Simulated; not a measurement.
Consider the atomization: `[CH3][Ge]([OH])([OH])[Cl]` → C• + Cl• + Ge• + 5 H• + 2 O•.

Calculated with an electronic-structure code (gas phase, PBE0-D4/def2-TZVP geometries, no zero-point term in ΔE). CCSD(T)/CBS is the MP2 limit (def2-TZVPP, def2-QZVPP) plus CCSD(T) − MP2 in def2-TZVPP, frozen cores. This one scheme is used for every species, atoms too. DFT in def2-TZVPP. B3LYP here is the variant with VWN-RPA as its local correlation; programs differ in this. No spin–orbit coupling; open shells (•) take unrestricted orbitals. Spin–orbit coupling would lower the free atoms: a little for C, Cl, O; clearly for Ge. For Ge outer-core shells are correlated without core-valence functions, so the limit isn't a true one: a few kJ/mol of doubt a bond, and 10 to 20 or more in all where bonds break to atoms. Scalar relativity is left out up to krypton. Each species was taken in one conformer, which may not be the lowest.

```json
{"species": "`[CH3][Ge]([OH])([OH])[Cl]`", "B3LYP energy (Eh)": "-2729.04992"}
{"species": "C•", "B3LYP energy (Eh)": "-37.85948"}
{"species": "Cl•", "B3LYP energy (Eh)": "-460.16701"}
{"species": "Ge•", "B3LYP energy (Eh)": "-2076.96514"}
{"species": "H•", "B3LYP energy (Eh)": "-0.50215"}
{"species": "O•", "B3LYP energy (Eh)": "-75.09627"}
```

**Question.** Work out ΔE.

**Answer.** ΔE = 5 × (-0.50215) + 2 × (-75.09627) + (-37.85948) + (-460.16701) + (-2076.96514) − (-2729.04992) = 1.35500 Eh = +850.3 kcal/mol. CCSD(T)/CBS gives +872.3 kcal/mol.

Largest T1 diagnostic among the species: 0.011.

Leaving LDA and LC-ωPBE aside and taking each functional with its dispersion term where it has one, the values, not all of them listed here, spread over 49.2 kcal/mol, from BHLYP-D4 to PBE-D4. LDA lies +124.7 kcal/mol from PBE without D4, its usual overbinding. At CCSD(T), def2-SVP lies −64.8 kcal/mol from the extrapolated value and def2-TZVPP −22.5 kcal/mol: correlation converges slowly with the basis, and small sets miss more of it in the bonded molecule than in its fragments.

For atomizations the MP2-based limit and the directly extrapolated one differ by several kJ/mol either way, and by 10 to 25 for some Ge, Se and Sn compounds, so smaller differences from it don't rank the levels.

Wall-clock times of runs on species here (10 atoms): PBE-D4/def2-TZVPP single point, 2.9 s; BHLYP-D4/def2-TZVPP single point, 4.3 s; CCSD(T)/def2-SVP single point, 11 s; MP2/def2-QZVPP single point, 27 s; PBE0-D4/def2-TZVP vibrational analysis, 3.1 min; CCSD(T)/def2-TZVPP single point, 5.1 min. They ran on 4 threads (processor not recorded). The program was a development build.
